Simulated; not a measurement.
Born–Oppenheimer molecular dynamics of BBrFH$_{3}$ (6 atoms, charge 0, multiplicity 1). It starts at the highest image of a converged band, a first-order saddle point between two minima.

Method: RKS B3LYP-D4/def2-SVP.

- ensemble: NVE (velocity Verlet)
- time step: 0.5 fs
- steps asked: 200
- starting velocities drawn for: 300 K
- seed: 6011

First frame:

```xyz
6
Properties=species:S:1:pos:R:3
B 0.010 -0.185 0.031
F 0.006 0.150 1.534
H 1.065 0.086 -0.465
H -1.062 0.017 -0.457
Br 0.082 -2.331 0.598
H 0.044 -1.021 1.681
```

Question: What does the run give?

Answer: The run went to its last step.

```
steps done                                               : 200
time covered                                             : 100 fs
mean temperature over the second half                    : 460 K
spread of the potential energy over the second half      : 9.2 meV per atom
mean potential energy of the second half above the start : -13.8 meV per atom
```

The conserved energy stayed within 0.37 meV per atom of its start (net change -0.28 meV per atom), so the integration is sound. The kinetic energy rose, since the run started high on the potential surface and went downhill. It ends in pieces (BBrH2 + FH), so much of that is their flight and rotation, not heat. A run of 0.1 ps of so small a system gives no equilibrium averages. The orbitals stay closed-shell, which can raise the energy where a bond breaks towards radicals; this wasn't checked here.

Question: What happens to the structure?

Answer: Between its relaxed ends the band would form B1–Br5, F2–H6 and break B1–F2, Br5–H6. These pairs go: B1–Br5 2.22 → 1.90 Å, F2–H6 1.18 → 0.95 Å, B1–F2 1.54 → 2.52 Å, Br5–H6 1.70 → 2.54 Å. In the last frame they stand as after the step (other bonds may differ from the relaxed reactants and products). It ends as BBrH2 + FH. Pairs count as bonded within 1.25 times the sum of covalent radii (0.12 Å more for H–H). Another seed would give other details.

Question: How do temperature and energy run in time?

Answer: 
```
time (fs)  T (K)  potential energy less start (eV)  conserved less start (meV/atom)
        0    300                             0.000                             0.00
        8    103                             0.102                             0.03
       16    179                             0.063                             0.04
       24    150                             0.078                             0.10
       32    410                            -0.057                             0.02
       40    523                            -0.115                             0.07
       48    557                            -0.134                            -0.20
       56    469                            -0.089                            -0.29
       64    489                            -0.098                            -0.01
       72    521                            -0.113                             0.24
       80    251                             0.026                             0.19
       88    490                            -0.099                            -0.18
       96    566                            -0.140                            -0.34
```

The run took 3 min on 1 thread of AMD EPYC 9R45 96-Core Processor (Zen 5) (shared host), peak memory 0.19 GiB.
